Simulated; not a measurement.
Values are calculated unless marked as measured or tabulated.
The rhodium ion Rh2+, 43 electrons, occupied as [Kr] 4d5 5s2 (not the ground configuration).

Level of theory: scalar-relativistic Kohn-Sham, LDA (Slater exchange, Perdew-Zunger correlation), spin-polarised, spherical densities, finite nucleus; open shells are filled with parallel spins first (spin-orbit coupling, left out, can overturn this in heavy ions); Fermi nuclear charge, rms radius 4.4945 fm (a radial shooting solver on a logarithmic mesh with Libxc functionals).

Energy parts (Ry):
| part | energy |
|---|---|
| total | -9555.96795 |
| kinetic | 9894.05523 |
| electron-nucleus | -22980.19104 |
| Hartree | 3795.86562 |
| exchange-correlation | -265.69777 |

Orbitals (lengths in bohr, moments of r in powers of bohr):
orbital  occ.  eigenvalue (Ry)   <1/r>
1s up       1        -1693.357   47.00
1s down     1        -1693.356   47.00
2s up       1        -247.6033   10.64
2s down     1        -247.5376   10.64
2p up       3        -222.2991   10.31
2p down     3        -222.2472   10.31
3s up       1        -46.12104   3.705
3s down     1        -46.07472   3.705
3p up       3        -37.80648   3.531
3p down     3        -37.75612   3.532
3d up       5        -24.47641   3.307
3d down     5        -24.40946   3.308
4s up       1         -8.40092   1.420
4s down     1         -8.12922   1.426
4p up       3         -6.00832   1.281
4p down     3         -5.72954   1.284
4d up       5         -2.55298  0.9862
4d down     0         -2.28940  0.9719
4f up       0         -0.35854  0.2422
4f down     0         -0.34318  0.2167
5s up       1         -1.75472  0.5276
5s down     1         -1.65324  0.5050
5p up       0         -1.24146  0.4431
5p down     0         -1.17838  0.4225
5d up       0         -0.61713  0.3016
5d down     0         -0.59708  0.2931
6s up       0         -0.61521  0.2440
6s down     0         -0.59667  0.2394

The highest occupied level is 5s down at -22.493 eV. The configuration is held as typed, so some empty levels lie below it. The spin density at the nucleus is -0.223 e/bohr^3 (1s -0.161, 2s -1.372, 3s 0.013, 4s -2.199, 5s 3.497). Summed over all electrons, <r^2> = 37.75 bohr^2, which gives a Langevin (diamagnetic) susceptibility term of -29.9 x 10^-6 cm^3/mol. The electron density at the nucleus is 1.233e+05 e/bohr^3 (large components only).

Run time: the calculation behind this took 0.2 s of wall time on one thread (processor not recorded).
